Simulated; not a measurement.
Reactions of `CBSCC`.

Program: an electronic-structure code. Geometries: PBE0-D4/def2-TZVP. ΔE: electronic, gas phase. CBS: MP2 limit from def2 TZ/QZ plus the TZ coupled-cluster correction, frozen cores. This one scheme is used for every species. Functionals use def2-TZVPP. def2 core potentials past Kr. For Ge, Sn outer-core shells are correlated without core-valence functions, which leaves a few kJ/mol of doubt a bond. Scalar relativity is left out up to krypton. One conformer a species, not always the lowest.

```
                                                       reaction  HF/CBS(def2) (kJ/mol)  B2PLYP (kJ/mol)
                            `CBSCC` + `C=CS` → `C=CSCC` + `CBS`                     -4               -9
`CBSCC` + `[AlH2][SiH2][SiH3]` → `CB[SiH2][SiH2][AlH2]` + `CCS`                    128              122
              `CBSCC` + `FC[S][SnH3]` → `CBSCF` + `CC[S][SnH3]`                      6                6
                    `CBSCC` + `CCC(=O)O` → `CCOC(=O)CC` + `CBS`                     16               24
                                  `CBSCC` + H₂S → `CBS` + `CCS`                     -1                3
                                  `CBSCC` + H–F → `CBF` + `CCS`                    -82              -58
             `CBSCC` + `[Cl][GeH3]` → `C[BH][GeH2][Cl]` + `CCS`                    100              104
                `CBSCC` + `N[SiH](O)F` → `CBO[SiH](N)F` + `CCS`                    -61              -41
                        `CBSCC` + `CC(C)F` → `CBC(C)F` + `CCSC`                    121              126
```

Question: Give the CCSD(T)/CBS values in the same order. (An estimate is asked.)

Answer: Computed: -11, 111, 4, 27, 5, -45, 99, -36, 125 kJ/mol.

Largest T1 diagnostic: 0.014, for `CB[SiH2][SiH2][AlH2]`.

Wall times of runs on species here (2 to 17 atoms): PBE0-D4/def2-TZVPP single point (22 runs), 0.15 to 8.5 s each on 2 to 4 threads, plus one NVIDIA H100 GPU for 3 of the runs; PBE0-D4/def2-TZVP vibrational analysis (13 runs), 1.2 s to 5.3 min each on 2 to 4 threads. They ran on various AMD EPYC, Arm Neoverse and Intel Xeon processors (where recorded). Some hosts and some GPUs were shared, and the program was a development build.
